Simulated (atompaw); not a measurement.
Scattering properties, PAW (atompaw) potential for Sc

atompaw 4.2.0.5 input, output lines left out:

```
Sc 21
GGA-PBE scalarrelativistic loggrid 1500 logderivrange -2 5 176
4 4 3 0 0 0
4 0 1.75
4 1 0
3 2 1
0 0 0
c
c
c
v
c
c
v
v
2
3.00 2.55 2.70 2.50
y
1.35
n
y
1.15
n
y
0.1
n
custom rrkj gramschmidtortho besselshape
3 0 troulliermartins
3.00
3.00
3.00
3.00
3.00
1.95
```

The phase is arctan(r·u′/u) with u = r·R(r), unwrapped; energies in Ry, scanned from -2 to 5 Ry. A pole is an energy at which the radial function vanishes at the test radius. The pseudo phase is shifted by a multiple of π to meet the all-electron one at the reference energy, and phase errors are pseudo minus all-electron; the curves can meet again beyond the range given. Levels narrower than the energy grid can be missing from the lists of poles.

For each channel, where are the poles, and over which energies does the pseudopotential scatter like the atom?

```tsv
channel	radius (bohr)	reference energy (Ry)	poles, all-electron	poles, pseudo	unbroken range about the reference energy with phases within 0.05 rad	phase error 1 Ry above the reference energy (rad)
s	3.01	-0.40	1.34	1.34, 1.98	below 2.0	-0.000
p	3.01	-0.19	2.10	1.74, 2.34	below 1.7	-0.001
d	3.01	-0.35	-0.15, 3.32	-0.15, 4.10	below 1.1	+0.003
```

Phases in the d channel:

```json
{"E (Ry)": "-2.00", "all-electron": "1.327", "pseudo": "1.328"}
{"E (Ry)": "-1.76", "all-electron": "1.308", "pseudo": "1.309"}
{"E (Ry)": "-1.52", "all-electron": "1.284", "pseudo": "1.285"}
{"E (Ry)": "-1.28", "all-electron": "1.250", "pseudo": "1.251"}
{"E (Ry)": "-1.04", "all-electron": "1.198", "pseudo": "1.198"}
{"E (Ry)": "-0.80", "all-electron": "1.094", "pseudo": "1.095"}
{"E (Ry)": "-0.56", "all-electron": "0.740", "pseudo": "0.741"}
{"E (Ry)": "-0.32", "all-electron": "-1.133", "pseudo": "-1.133"}
{"E (Ry)": "-0.08", "all-electron": "-1.640", "pseudo": "-1.640"}
{"E (Ry)": "0.16", "all-electron": "-1.789", "pseudo": "-1.789"}
{"E (Ry)": "0.40", "all-electron": "-1.899", "pseudo": "-1.898"}
{"E (Ry)": "0.64", "all-electron": "-2.028", "pseudo": "-2.025"}
{"E (Ry)": "0.88", "all-electron": "-2.233", "pseudo": "-2.220"}
{"E (Ry)": "1.12", "all-electron": "-2.637", "pseudo": "-2.584"}
{"E (Ry)": "1.36", "all-electron": "-3.365", "pseudo": "-3.235"}
{"E (Ry)": "1.60", "all-electron": "-3.981", "pseudo": "-3.860"}
{"E (Ry)": "1.84", "all-electron": "-4.283", "pseudo": "-4.194"}
{"E (Ry)": "2.08", "all-electron": "-4.438", "pseudo": "-4.368"}
{"E (Ry)": "2.32", "all-electron": "-4.531", "pseudo": "-4.469"}
{"E (Ry)": "2.56", "all-electron": "-4.593", "pseudo": "-4.536"}
{"E (Ry)": "2.80", "all-electron": "-4.640", "pseudo": "-4.583"}
{"E (Ry)": "3.04", "all-electron": "-4.676", "pseudo": "-4.618"}
{"E (Ry)": "3.28", "all-electron": "-4.708", "pseudo": "-4.646"}
{"E (Ry)": "3.52", "all-electron": "-4.736", "pseudo": "-4.669"}
{"E (Ry)": "3.76", "all-electron": "-4.762", "pseudo": "-4.689"}
{"E (Ry)": "4.00", "all-electron": "-4.789", "pseudo": "-4.706"}
{"E (Ry)": "4.24", "all-electron": "-4.818", "pseudo": "-4.721"}
{"E (Ry)": "4.48", "all-electron": "-4.851", "pseudo": "-4.735"}
{"E (Ry)": "4.72", "all-electron": "-4.892", "pseudo": "-4.748"}
{"E (Ry)": "4.96", "all-electron": "-4.946", "pseudo": "-4.760"}
```

Run time: the atompaw run behind this took 1.9 s (wall time) on one thread (processor not recorded).
